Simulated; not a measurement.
Gas-phase electronic energies from the program, PBE0-D4/def2-TZVP geometries. CBS: MP2 limit from def2 TZ/QZ plus the TZ coupled-cluster correction, frozen cores. DFT in def2-TZVPP. HSE06 is defined as in plane-wave codes. For Ge outer-core shells are correlated without core-valence functions, which leaves a few kJ/mol of doubt a bond. Scalar relativity is left out up to krypton. One conformer a species, not always the lowest.

Consider the redistribution: `[GeH3][GeH3]` + `NCBF` → `FB[CH2][GeH3]` + `[NH2][GeH3]`.

`[GeH3][GeH3]`:

Cartesian coordinates in Å:
```
Ge 0.801 -0.862 0.283
Ge -0.800 0.862 -0.283
H 1.936 -0.278 1.139
H 0.116 -1.986 1.078
H 1.409 -1.465 -0.994
H -1.944 0.273 -1.125
H -0.121 1.978 -1.092
H -1.398 1.477 0.993
```

`NCBF`:

```xyz
9

N     0.359   -1.070   -0.718
C     0.351    0.297   -0.240
B    -0.447    0.541    1.071
F    -1.244   -0.404    1.551
H     0.631   -1.133   -1.689
H    -0.550   -1.503   -0.619
H    -0.065    1.041   -0.952
H     1.379    0.648   -0.070
H    -0.414    1.583    1.665
```

`FB[CH2][GeH3]`:

```xyz
10

F     1.186   -0.866    1.970
B     0.464    0.140    1.484
C     0.622    0.556    0.010
Ge   -0.727   -0.411   -1.068
H    -0.323    0.644    2.238
H     1.594    0.297   -0.415
H     0.409    1.614   -0.153
H    -2.142   -0.083   -0.565
H    -0.593    0.035   -2.532
H    -0.491   -1.926   -0.968
```

`[NH2][GeH3]`:

Cartesian coordinates in Å:
```
N 0.201 -0.567 -0.994
Ge -0.276 0.378 0.515
H 1.018 -0.199 -1.462
H 0.355 -1.551 -0.823
H -1.550 -0.278 1.067
H 0.799 0.394 1.628
H -0.547 1.823 0.070
```

(1) Is it downhill or uphill in electronic energy at CCSD(T)/CBS, and by how much? (Best estimate.)

(2) What do these levels give: r2SCANh-D4, r2SCAN0-D4, HSE06-D4, ωB97M-V, PBE, BHLYP, RPA@PBE/def2-TZVPP, CCSD/def2-SVP, CCSD/def2-TZVPP, MP2/def2-QZVPP, SCS-MP2/def2-QZVPP, CCSD/CBS(def2)? (Estimate.)

Largest T1 diagnostic among the species: 0.012.

Results:

(1) The program gave: Downhill: ΔE = -0.57 eV.

(2) The program gave: r2SCANh-D4 -0.49, r2SCAN0-D4 -0.49, HSE06-D4 -0.43, ωB97M-V -0.51, PBE -0.39, BHLYP -0.49, RPA@PBE/def2-TZVPP -0.59, CCSD/def2-SVP -0.46, CCSD/def2-TZVPP -0.58, MP2/def2-QZVPP -0.67, SCS-MP2/def2-QZVPP -0.66, CCSD/CBS(def2) -0.56 eV.

At CCSD(T), def2-SVP lies +0.10 eV from the extrapolated value and def2-TZVPP −0.02 eV. From BLYP to BHLYP (50 % exact exchange), in def2-TZVPP and without D4, ΔE moves by −0.06 eV. Leaving LDA and LC-ωPBE aside and taking each functional with its dispersion term where it has one, the values, not all of them listed here, spread over 0.16 eV, from B97M-V to PBE-D4. LDA lies +0.05 eV from PBE without D4.

Wall-clock times of runs on species here (7 to 10 atoms): HSE06-D4/def2-TZVPP single point, 1.6 s on 2 threads; PBE0-D4/def2-TZVPP single point (4 runs), 1.4 to 3.7 s each on 2 to 4 threads; CCSD(T)/def2-SVP single point (4 runs), 1.4 to 7.5 s each on 2 to 4 threads; B97M-V/def2-TZVPP single point (4 runs), 4.7 to 9.5 s each on 2 to 4 threads; MP2/def2-QZVPP single point (3 runs), 9 to 25 s each on 2 to 4 threads; PBE0-D4/def2-TZVP vibrational analysis (4 runs), 38 s to 2.4 min each on 2 to 4 threads. They ran on Arm Neoverse V1 or virtual AMD Turin (where recorded). Some hosts were shared, and the program was a development build.
